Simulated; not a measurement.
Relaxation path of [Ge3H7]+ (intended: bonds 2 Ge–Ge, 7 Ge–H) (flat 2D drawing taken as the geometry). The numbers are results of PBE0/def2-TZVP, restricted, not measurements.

```xyz
10

Ge    -2.7475     0.0014     0.0000
Ge    -0.2432     0.0014     0.0000
Ge     2.2610     0.0014     0.0000
H     -3.5290     1.3551     0.0000
H     -3.5313    -1.3561     0.0000
H     -0.2432    -1.5322     0.0000
H     -0.2432     1.5292     0.0000
H      3.7543     0.0014     0.0000
H      2.2610     1.4961     0.0000
H      2.2610    -1.4978     0.0000
```
Charge +1, spin multiplicity 1.

Energy above the end point at the optimiser's evaluations (trial steps that it rejected included):

```
evaluation | kcal/mol
        1 | ############################## 61.75
        3 | ########## 20.88
        4 | ### 6.53
        6 |  0.48
        7 |  0.20
        9 |  0.07
       10 |  0.07
       12 |  0.01
       13 |  0.01
       15 |  0.00
       16 |  0.00
       18 |  0.00
```

Distances along the way (Å):

```json
[
 {"evaluation": "1", "H7–H9": "2.50", "Ge2–Ge3": "2.50"},
 {"evaluation": "4", "H7–H9": "2.15", "Ge2–Ge3": "3.39"},
 {"evaluation": "7", "H7–H9": "2.45", "Ge2–Ge3": "3.98"},
 {"evaluation": "11", "H7–H9": "2.48", "Ge2–Ge3": "4.04"},
 {"evaluation": "14", "H7–H9": "2.47", "Ge2–Ge3": "4.02"},
 {"evaluation": "18", "H7–H9": "2.50", "Ge2–Ge3": "4.01"}
]
```

Outcome: it ends as a complex of Ge2H4 + GeH3 (closest contact H7···H9 2.5 Å, total charge +1); saddle of order 2, 281i, 141i cm⁻¹ (Cs). Which piece holds the charge is not read from the run. Following the 281i mode down leads 58.8 kcal/mol lower, to a minimum with the intended bonds (Ge2–Ge3 re-formed; Cs). Another start of this set ends 9.29 kcal/mol lower than that end (bonds 3 Ge–Ge, 8 Ge–H; C2v).
